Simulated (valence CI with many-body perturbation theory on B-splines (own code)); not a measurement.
**Ladder of approximations for Cn XLII**

Computed by relativistic CI+MBPT: three valence electrons over a frozen Dirac-Fock core [Xe] 4f14, a basis of 9 s, 9 p, 10 d, 8 f, 5 g, 3 h, 1 i functions for each j, with the one-electron correlation potential Σ1, the two-electron term Σ2, the three-electron term Σ3, Breit, model QED; selected CI, second order for the rest (own B-spline code, finite nucleus).

No measured spectrum was set against this ion. As an estimate, large intervals hold to a few tenths of a per cent, small ones and those within an open d or f shell to about a per cent. The list stops below the first excitations out of the core. Only levels of the ground parity were solved; by the run's estimate the other parity begins above the list, which can be wrong where configurations are misplaced. The start configuration was taken from a lighter ion of the sequence.

Each rung adds one term. CI alone is the Dirac-Coulomb CI over the frozen core; QED comes last and gives the full result, which names the levels. Energies are above (5d3/2^3) J=3/2 on the same rung, in cm⁻¹.

Levels are named by their leading jj configuration (3d3/2^4 stands for four electrons in 3d with j = 3/2), which in mixed levels can hold well under half, so a name can repeat and another be missing. Letters in brackets count levels of one name in rising energy.

| Level | CI alone | + Σ1 | + Σ2 | + Σ3 | + Breit | Full |
| --- | --- | --- | --- | --- | --- | --- |
| (5d3/2^2 5d5/2) J=5/2 [a] | 305811 | 308068 | 308868 | 308926 | 304541 | 305226 |
| (5d3/2^2 5d5/2) J=3/2 | 319430 | 321677 | 322052 | 322281 | 318020 | 318702 |
| (5d3/2^2 5d5/2) J=9/2 | 336517 | 338795 | 337481 | 337521 | 332641 | 333325 |
| (5d3/2^2 5d5/2) J=1/2 | 334466 | 336719 | 336891 | 337079 | 332750 | 333434 |
| (5d3/2^2 5d5/2) J=7/2 | 336527 | 338811 | 338148 | 338022 | 333298 | 333986 |
| (5d3/2^2 5d5/2) J=5/2 [b] | 398512 | 400803 | 399467 | 399135 | 394795 | 395488 |
| (5d3/2 5d5/2^2) J=7/2 [a] | 634807 | 639310 | 640959 | 641005 | 632210 | 633579 |
| (5d3/2 5d5/2^2) J=9/2 | 650772 | 655300 | 655882 | 655960 | 646849 | 648222 |
| (5d3/2 5d5/2^2) J=3/2 [a] | 658439 | 662943 | 665115 | 665038 | 656498 | 657868 |
| (5d3/2 5d5/2^2) J=1/2 | 666525 | 671036 | 672893 | 672963 | 664348 | 665720 |
| (5d3/2 5d5/2^2) J=5/2 [a] | 668940 | 673433 | 673932 | 673656 | 665047 | 666413 |
| (5d3/2 5d5/2^2) J=11/2 | 677645 | 682187 | 681025 | 680986 | 671601 | 672974 |
| (5d3/2 5d5/2^2) J=7/2 [b] | 697160 | 701684 | 701092 | 700809 | 691873 | 693243 |
| (5d3/2 5d5/2^2) J=5/2 [b] | 696822 | 701362 | 701479 | 701118 | 692328 | 693705 |
| (5d3/2 5d5/2^2) J=3/2 [b] | 747591 | 752121 | 753606 | 753012 | 744527 | 745904 |
| (5d5/2^3) J=9/2 | 978539 | 985306 | 987770 | 987700 | 974420 | 976480 |
| (5d5/2^3) J=3/2 | 1009800 | 1016550 | 1019490 | 1019180 | 1006300 | 1008360 |
| (5d5/2^3) J=5/2 | 1035380 | 1042120 | 1046000 | 1045400 | 1032600 | 1034650 |

(1) How does the ionisation energy move along the ladder, and which term matters most?

Answers

(1) CI alone 1533.1, + Σ1 1535.9, + Σ2 1537.3, + Σ3 1537.3, + Breit 1535.9, + QED 1536.0 eV. The largest step is Σ1, 2.7 eV.

The calculation behind this took 2 min of wall time on one thread of AMD EPYC 7R43 (Zen 3). The host was shared, so the time is rough.
